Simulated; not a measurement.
ReCp(CO)2(NHMe2) (C9H12NO2Re) was relaxed with PBE-D4 (def2-SVP) in these states: charge -1 doublet, neutral singlet, neutral triplet. The geometries follow in no particular order.

In the def2 sets Re takes a core potential; there is no spin–orbit coupling.

A:

```xyz
25

Re    0.5910    0.3928    0.1747
C    -0.5924    1.5873   -1.4846
C     0.5784    1.0202   -2.0852
C     1.7237    1.5597   -1.3808
C     1.2430    2.4774   -0.3818
C    -0.2032    2.5086   -0.4609
H    -1.6284    1.3744   -1.7831
H     0.6050    0.3267   -2.9334
H     2.7757    1.3619   -1.6178
H     1.8645    3.0983    0.2742
H    -0.8729    3.1346    0.1397
C     0.8955    0.6796    2.0276
O     1.1211    0.9623    3.1518
C     1.8368   -1.0424    0.1859
O     2.6643   -1.8824    0.1207
N    -1.1029   -1.0204    0.5745
C    -0.9646   -1.8579    1.7873
C    -1.4202   -1.8592   -0.6026
H    -1.9030   -0.3919    0.7344
H    -0.8357   -1.2095    2.6716
H    -0.0590   -2.4848    1.6861
H    -1.8523   -2.5153    1.9265
H    -2.3215   -2.4886   -0.4244
H    -1.5880   -1.2164   -1.4852
H    -0.5551   -2.5148   -0.8151
```

B:

```xyz
25

Re   -0.001    0.009   -1.030
C    -1.626    1.055    0.779
C    -2.140   -0.075    0.047
C    -2.248    0.306   -1.339
C    -1.711    1.636   -1.460
C    -1.281    2.068   -0.159
H    -1.461    1.095    1.864
H    -2.526   -1.006    0.481
H    -2.744   -0.271   -2.128
H    -1.648    2.223   -2.384
H    -0.836    3.044    0.071
C     0.515    0.037   -2.875
O     0.857    0.007   -4.000
C     0.484   -1.813   -1.173
O     0.709   -2.969   -1.281
N     1.076   -0.112    1.126
C     2.530   -0.010    0.902
C     0.719   -1.271    1.961
H     0.760    0.745    1.604
H     2.746    0.884    0.284
H     2.874   -0.900    0.342
H     3.092    0.056    1.862
H     1.274   -1.277    2.927
H    -0.368   -1.258    2.168
H     0.953   -2.203    1.411
```

C:

```xyz
25

Re   -0.967   -0.428    0.305
C    -1.307    1.853   -0.365
C    -1.386    1.782    1.070
C    -2.490    0.916    1.416
C    -3.100    0.464    0.192
C    -2.374    1.056   -0.908
H    -0.589    2.450   -0.943
H    -0.722    2.293    1.778
H    -2.836    0.688    2.431
H    -3.998   -0.161    0.111
H    -2.592    0.910   -1.973
C    -1.045   -2.075   -0.622
O    -1.135   -3.111   -1.217
C    -0.020   -1.297    1.692
O     0.562   -1.819    2.600
N     1.815   -0.225   -0.819
C     2.354   -1.561   -0.788
C     2.576    0.790   -0.143
H     1.485    0.057   -1.745
H     1.656   -2.252   -1.301
H     2.417   -1.904    0.268
H     3.379   -1.663   -1.245
H     3.628    0.937   -0.522
H     2.044    1.762   -0.209
H     2.644    0.535    0.937
```

Task: Judge from the bond lengths which geometry belongs to which state (an estimate).

Result: A is the neutral singlet (Re1–N16 2.242 Å, Re1–C2 2.362 Å, Re1–C6 2.348 Å); B is the neutral triplet (Re1–N16 2.413 Å, Re1–C2 2.648 Å, Re1–C6 2.576 Å); C is the charge -1 doublet (Re1–N16 3.007 Å, Re1–C2 2.402 Å, Re1–C6 2.378 Å).

At PBE-D4/def2-SVP the highest occupied level of the relaxed charge -1 doublet lies above zero (up to 1.56 eV). By energy differences it is unbound by 0.41 eV (each at its own geometry, against the charge 0 singlet, at PBE0-D4/def2-TZVP) and held by the finite basis. The charge -1 doublet has come apart into loosely held pieces.

Timing: 3 timed runs behind this (PBE-D4/def2-SVP relaxation; inputs of 25 atoms) needed 1.9 to 4.1 min of wall time each, on 4 threads of AMD EPYC 7R43. Launch command: `dft run in.yaml --threads 4 --pin off --events-out ev --progress --plain --max-ram 9574MiB`. The hosts were shared, and the program was a development build.
